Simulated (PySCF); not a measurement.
Spectrum to structure. Computed with TDDFT PBE0/def2-SVPD, vertical, gas phase, core orbitals frozen in the response in PySCF 2.14.0, density-fitted response routines. Geometries: GFN2-xTB, one conformer each.

```
state  E (eV)  λ (nm)       f
   S1    5.74   215.8  0.0031
   S2    6.14   201.8  0.0015
   S3    6.83   181.6   0.016
   S4    7.02   176.7   0.162
   S5    7.28   170.3   0.041
   S6    7.43   166.9   0.644
```

Triplets computed (Tamm–Dancoff): 4.54, 4.77 eV.

**Question.** Which candidate is it? All have the formula C7H9N.
A. `CNc1ccccc1`
B. `C(=C\C=N/[H])/C=C/C=C`
C. `CC=C=C[C@H](C)C#N`

**Answer.** C. Its S1, at 5.74 eV, is the highest among the candidates; the nearest of the others has S1 at 4.70 eV. S1 is HOMO→LUMO (84%). Löwdin shares by element: HOMO carbon 81% or more (atoms not listed hold the other 19%); LUMO carbon 55% or more, nitrogen 9% (atoms not listed hold the other 37%). At the same level the other candidates give, for their lowest levels:
- `CNc1ccccc1`: 4.70 eV (f 0.040); 5.32 eV (f 0.004); 5.51 eV (f 0.214); 5.93 eV (f 0.008); 6.09 eV (f 0.004); T1 3.80 eV; HOMO -5.71, LUMO -0.01 eV
- `[H]\N=C/C=C/C=C/C=C`: 3.97 eV (f 0.001); 4.27 eV (f 1.383); 5.39 eV (f 0.025); 6.19 eV (f 0.000); 6.25 eV (f 0.002); T1 2.15 eV; HOMO -6.50, LUMO -2.23 eV

The values belong to the conformer `[CH3:1][CH:2]=[C:3]=[CH:4][C@H:5]([CH3:6])[C:7]#[N:8]`: C3–C4–C5–C6 -130°.

Cost: 3 timed runs behind this (TDDFT PBE0/def2-SVPD; inputs of 17 atoms) needed 38 s to 2 min of wall time each, on one thread of Arm Neoverse V1 (where recorded). Some hosts were shared with other jobs.
